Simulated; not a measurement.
Reactions of `CC[CH](F)[AlH2]`.

Computed with an electronic-structure code on PBE0-D4/def2-TZVP structures; ΔE is electronic, products minus reactants. CCSD(T)/CBS adds triple-zeta CCSD(T) − MP2 to the extrapolated MP2 energy (def2 sets, frozen cores). This one scheme is used for every species. Functionals use def2-TZVPP. B3LYP here is the variant with VWN-RPA as its local correlation; programs differ in this. Triplets are unrestricted, without spin–orbit coupling. For Br outer-core shells are correlated without core-valence functions, which leaves a few kJ/mol of doubt a bond. Scalar relativity is left out up to krypton. One conformer a species, not always the lowest. Close contacts that the SMILES don't draw, and that count in the energies: Al···F 1.96 Å in `F[CH](F)[AlH2]`.

```json
{"reaction": "`CC[CH](F)[AlH2]` + `CO[SiH2]S[SiH2]O` → `CO[SiH2]S[SiH2]OC` + `C[CH](F)[AlH2]`", "B3LYP-D4 (kJ/mol)": "63", "HF/CBS(def2) (kJ/mol)": "53", "CCSD(T)/CBS(def2) (kJ/mol)": "73"}
{"reaction": "`CC[CH](F)[AlH2]` → `C[CH](F)[AlH2]` + `[CH2]` (triplet)", "B3LYP-D4 (kJ/mol)": "428", "HF/CBS(def2) (kJ/mol)": "289", "CCSD(T)/CBS(def2) (kJ/mol)": "437"}
{"reaction": "`CC[CH](F)[AlH2]` + H₂O → `CC[CH](O)[AlH2]` + H–F", "B3LYP-D4 (kJ/mol)": "11", "HF/CBS(def2) (kJ/mol)": "17", "CCSD(T)/CBS(def2) (kJ/mol)": "4"}
{"reaction": "`CC[CH](F)[AlH2]` + `O[SiH](O)Br` → `O[SiH](Br)[O][AlH2]` + `CCCF`", "B3LYP-D4 (kJ/mol)": "-201", "HF/CBS(def2) (kJ/mol)": "-227", "CCSD(T)/CBS(def2) (kJ/mol)": "-201"}
{"reaction": "`CC[CH](F)[AlH2]` + CH₄ → `CC[CH](C)[AlH2]` + H–F", "B3LYP-D4 (kJ/mol)": "-23", "HF/CBS(def2) (kJ/mol)": "-13", "CCSD(T)/CBS(def2) (kJ/mol)": "-42"}
{"reaction": "`CC[CH](F)[AlH2]` + H–F → `F[CH](F)[AlH2]` + `CC`", "B3LYP-D4 (kJ/mol)": "16", "HF/CBS(def2) (kJ/mol)": "12", "CCSD(T)/CBS(def2) (kJ/mol)": "30"}
{"reaction": "`CC[CH](F)[AlH2]` + `N[Si]1(Cl)CO1` → `[AlH2][NH][Si]1(Cl)CO1` + `CCCF`", "B3LYP-D4 (kJ/mol)": "-138", "HF/CBS(def2) (kJ/mol)": "-150", "CCSD(T)/CBS(def2) (kJ/mol)": "-142"}
{"reaction": "`CC[CH](F)[AlH2]` + H₂ → `F[CH2][AlH2]` + `CC`", "B3LYP-D4 (kJ/mol)": "-55", "HF/CBS(def2) (kJ/mol)": "-78", "CCSD(T)/CBS(def2) (kJ/mol)": "-50"}
{"reaction": "`CC[CH](F)[AlH2]` + H₂ → `C[CH](F)[AlH2]` + CH₄", "B3LYP-D4 (kJ/mol)": "-70", "HF/CBS(def2) (kJ/mol)": "-86", "CCSD(T)/CBS(def2) (kJ/mol)": "-66"}
{"reaction": "`CC[CH](F)[AlH2]` + HCl → `CCCl` + `F[CH2][AlH2]`", "B3LYP-D4 (kJ/mol)": "21", "HF/CBS(def2) (kJ/mol)": "13", "CCSD(T)/CBS(def2) (kJ/mol)": "25"}
```

Largest T1 diagnostic: 0.014, for `F[CH](F)[AlH2]`.

Wall-clock times of runs on species here (2 to 17 atoms): PBE0-D4/def2-TZVPP single point (21 runs), 0.05 to 7 s each on 2 to 4 threads, plus one NVIDIA H100 GPU for 2 of the runs; B3LYP-D4/def2-TZVPP single point (21 runs), 0.1 to 8.5 s each on 2 to 4 threads, plus one NVIDIA H100 GPU for 2 of the runs; PBE0-D4/def2-TZVP relaxation (21 runs), 0.15 s to 2.8 min each on 2 to 4 threads, plus one NVIDIA H100 GPU for 2 of the runs; PBE0-D4/def2-TZVP vibrational analysis (13 runs), 0.15 s to 2.4 min each on 2 to 4 threads; CCSD(T)/def2-TZVPP single point (21 runs), 0.1 s to 11 min each on 2 to 4 threads, plus one NVIDIA H100 GPU for 2 of the runs. They ran on various AMD EPYC, Arm Neoverse and Intel Xeon processors (where recorded). Some hosts and some GPUs were shared, so the times are rough. The program was a development build.
